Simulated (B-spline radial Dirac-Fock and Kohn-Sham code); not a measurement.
**Kohn-Sham estimates against Dirac-Fock for the levels of Np³⁸⁺**

System: neptunium as Np³⁸⁺ in the configuration [Kr] 4d10 4f9.

The density-functional columns are spherical, spin-unpolarised Dirac-Kohn-Sham results without Breit or QED terms: −ε is minus the orbital energy of the initial state and ΔSCF the difference of two total energies. The reference in the last column comes from ΔSCF Dirac-Fock with Breit, self-energy and vacuum polarisation, finite nucleus, configuration average. All numbers are from an atomic code on a B-spline grid, in eV; a selection of levels is shown. The Kohn-Sham columns are given as differences from the reference. For the 1s level of heavy atoms much of the gap between ΔSCF and the reference is the Breit and QED part, -764.3 eV here; for other levels the error of the functional can be larger.

| level | LDA −ε − DF | LDA ΔSCF − DF | Dirac-Fock |
| --- | --- | --- | --- |
| K (1s) | -44.4 | +762.5 | 120107.9 |
| L1 (2s) | -205.1 | -31.9 | 23860.2 |
| L2 (2p1/2) | -129.8 | +91.2 | 23031.0 |
| L3 (2p3/2) | -173.5 | +1.6 | 19037.1 |
| M1 (3s) | -132.2 | -66.3 | 7143.8 |
| M2 (3p1/2) | -107.0 | -36.8 | 6771.0 |
| M3 (3p3/2) | -108.1 | -45.9 | 5832.9 |
| M4 (3d3/2) | -83.9 | -11.8 | 5251.4 |
| M5 (3d5/2) | -86.9 | -17.5 | 5064.3 |
| N1 (4s) | -73.4 | -37.9 | 2805.2 |
| N2 (4p1/2) | -61.9 | -26.1 | 2635.3 |
| N3 (4p3/2) | -61.4 | -28.4 | 2368.4 |
| N4 (4d3/2) | -44.3 | -10.6 | 2098.1 |
| N5 (4d5/2) | -44.6 | -11.7 | 2047.3 |
| N6,7 (4f) | -33.6 | +1.4 | 1703.2 |

Values without a named source are computed, but for edge energies of neutral atoms, which are taken from tables.
